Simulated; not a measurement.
Reactions of C2H7B2F, SMILES `BCB(C)F`.

Computed with an electronic-structure code on PBE0-D4/def2-TZVP structures; ΔE is electronic, products minus reactants. CCSD(T)/CBS adds triple-zeta CCSD(T) − MP2 to the extrapolated MP2 energy (def2 sets, frozen cores). This one scheme is used for every species. DFT in def2-TZVPP. For Ge outer-core shells are correlated without core-valence functions, which leaves a few kJ/mol of doubt a bond. Scalar relativity is left out up to krypton. Each species was taken in one conformer, which may not be the lowest.

```tsv
reaction	PBE0-D4 (eV)	PBE-D4 (eV)	CCSD(T)/CBS(def2) (eV)
`BCB(C)F` + `C1C[SiH2]1` → `BC1C[SiH2]1` + `CB(C)F`	-0.55	-0.58	-0.52
`BCB(C)F` + `C[SiH](O)F` → `BC[SiH](O)F` + `CB(C)F`	-0.02	-0.02	-0.02
`BCB(C)F` + `OBS` → `COBS` + `BCBF`	1.11	1.09	1.09
`BCB(C)F` + `BC=C` → `C=CBB(C)F` + `BC`	0.47	0.44	0.51
`BCB(C)F` + `C[O][AlH][NH2]` → `B[NH][AlH][O]C` + `CB(C)F`	-1.16	-1.18	-1.13
`BCB(C)F` + `CC(C)N` → `BNC(C)C` + `CB(C)F`	-1.45	-1.47	-1.45
`BCB(C)F` + `NBO[SiH3]` → `CB(N)O[SiH3]` + `BCBF`	0.12	0.13	0.11
`BCB(C)F` + `C=N` → `C=NB(C)F` + `BC`	-0.65	-0.67	-0.58
`BCB(C)F` + `[SH][GeH3]` → `B[S][GeH3]` + `CB(C)F`	-0.85	-0.88	-0.84
`BCB(C)F` + `BNC` → `BN(C)B(C)F` + `BC`	-0.65	-0.59	-0.71
```

Largest T1 diagnostic: 0.014, for `B[S][GeH3]`.

Wall times of runs on species here (5 to 15 atoms): PBE-D4/def2-TZVPP single point (24 runs), 0.85 to 7 s each; PBE0-D4/def2-TZVP vibrational analysis (20 runs), 11 s to 4.3 min each. They ran on 2 to 4 threads of various AMD EPYC, Arm Neoverse and Intel Xeon processors (where recorded). Some hosts were shared with other jobs. The program was a development build.
